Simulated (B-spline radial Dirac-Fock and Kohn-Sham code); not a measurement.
# Energy-loss ionisation edge M1 (3s) of Pt

System: the free platinum atom, configuration [Xe] 4f14 5d9 6s1. Calculated with an atomic code on a B-spline grid, using the first Born approximation with generalised oscillator strengths from a Dirac-Hartree-Slater potential (longitudinal and transverse terms; continuum final states only, so no white lines or fine structure). The edge is taken at 3296.0 eV (tabulated value).

Generalised oscillator strength df/dE of the whole subshell in 10⁻³ per eV, against momentum transfer:

| q (1/a₀) | 6 eV above | 50 eV above | 80 eV above | 150 eV above |
| --- | --- | --- | --- | --- |
| 0.0400 | 0.231 | 0.208 | 0.209 | 0.203 |
| 0.0695 | 0.231 | 0.208 | 0.209 | 0.203 |
| 0.121 | 0.231 | 0.208 | 0.209 | 0.203 |
| 0.210 | 0.231 | 0.208 | 0.209 | 0.203 |
| 0.365 | 0.231 | 0.209 | 0.209 | 0.203 |
| 0.634 | 0.231 | 0.209 | 0.210 | 0.204 |
| 1.10 | 0.232 | 0.211 | 0.211 | 0.205 |
| 1.91 | 0.233 | 0.216 | 0.216 | 0.210 |
| 3.33 | 0.233 | 0.232 | 0.231 | 0.224 |
| 5.78 | 0.224 | 0.272 | 0.274 | 0.265 |
| 10.0 | 0.162 | 0.318 | 0.335 | 0.332 |
| 17.5 | 0.0594 | 0.172 | 0.193 | 0.201 |
| 30.3 | 0.00251 | 0.00617 | 0.00678 | 0.00732 |

As q goes to zero the values tend to the optical oscillator strength. At 150 eV above the edge the largest value on this grid is at q = 10.0 per a₀; a free electron at rest would take up the loss of 3446 eV at q = 15.9 per a₀, where the Bethe ridge forms once the loss is well above the edge energy.
